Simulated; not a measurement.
`C1[SiH2][SiH2][Te]1` and `C1O[SiH2][SiH2]1` differ in one element.

PBE0-D4/def2-TZVP geometries, multiplicity 1.

Elements past krypton have def2 core potentials.

```tsv
property	`C1[SiH2][SiH2][Te]1`
HOMO–LUMO gap (PBE0/def2-TZVPP) / eV	4.93
LUMO energy (B3LYP/def2-TZVPP) / eV	-1.46
HOMO energy (B3LYP/def2-TZVPP) / eV	-5.98
HOMO–LUMO gap (PBE/def2-TZVPP) / eV	3.15
HOMO energy (PBE/def2-TZVPP) / eV	-5.22
LUMO energy (PBE0/def2-TZVPP) / eV	-1.28
```

Task: What does the change do to each property? (Best estimate.)

Result: Computed: 
| property | `C1O[SiH2][SiH2]1` | shift |
| --- | --- | --- |
| HOMO–LUMO gap (PBE0/def2-TZVPP) / eV | 7.31 | 2.38 |
| LUMO energy (B3LYP/def2-TZVPP) / eV | -0.60 | 0.86 |
| HOMO energy (B3LYP/def2-TZVPP) / eV | -7.53 | -1.55 |
| HOMO–LUMO gap (PBE/def2-TZVPP) / eV | 5.28 | 2.13 |
| HOMO energy (PBE/def2-TZVPP) / eV | -6.56 | -1.34 |
| LUMO energy (PBE0/def2-TZVPP) / eV | -0.41 | 0.87 |

With PBE0 the HOMO falls by 1.50 eV and the LUMO rises by 0.87 eV, so the gap widens by about 2.37 eV. PBE moves the HOMO by -1.34 eV and ωB97M-V by -1.50 eV.

B3LYP here is the variant with VWN-RPA as its local correlation; programs differ in this.

Spin–orbit coupling is left out; it splits and shifts lone-pair levels of the heavy atoms by tenths of an eV.

Positive LUMOs are unbound, so they and the gaps depend on the basis.

Wall-clock times of runs on species here (10 atoms): PBE0-D4/def2-TZVPP single point (2 runs), 3.1 to 7 s each on 2 to 4 threads; B97M-V/def2-TZVPP single point, 16 s on 2 threads; PBE0-D4/def2-TZVP relaxation (2 runs), 34 to 43 s each on 2 to 4 threads; PBE0-D4/def2-TZVP vibrational analysis, 3.1 min on 2 threads. They ran on Arm Neoverse V1 or Arm Neoverse V2. The hosts were shared, so the times are rough. The program was a development build.
